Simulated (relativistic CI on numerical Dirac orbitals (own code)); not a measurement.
Computed by Dirac-Coulomb-Breit CI, orbitals from a KLI potential per configuration, a model potential for QED, unscaled Slater integrals (own radial code, finite nucleus).

The strongest absorption lines from the ground level of an ion, among the configurations computed and to levels below about 539 eV (vacuum wavelength in Å, gf): 30.504 (0.26), 30.815 (5.3), 31.056 (0.94), 31.199 (2.4), 33.554 (0.72), 36.629 (0.33), 36.692 (0.45), 37.315 (0.41).

Which ion is it?
A. Cm⁵⁹⁺
B. Cm⁵⁷⁺
C. Md⁶²⁺
D. Cm⁵⁵⁺

B. Cm⁵⁷⁺ has 39 electrons and the ground level 4s²4p⁶4d³ ²D3/2; the strongest line goes to 4s²4p⁶4d²4f ⁴G°5/2. The pattern of lines fixes the number of electrons, and along that sequence the line energies rise steadily with the charge (about as its square where n changes within one kind of shell, about linearly where n is kept but much faster in heavy ions where fine structure, which grows about as Z⁴, sets the gap, and irregularly where shells cross), which fixes Z. Configurations outside the model, such as inner-shell arrays, can give stronger lines. At this charge energies of transitions that change n are usually good to better than 1 %, and those within a shell (Δn = 0) to a few per cent.

LS names give the leading component of a level, which can be under half, so a name can repeat, a term be missing and a line seem to break the LS rules.

Cost: the run behind this took 2.5 s of wall time on one thread of Intel Xeon Platinum 8259CL (Skylake/Cascade Lake). The host was shared, so the time is rough.
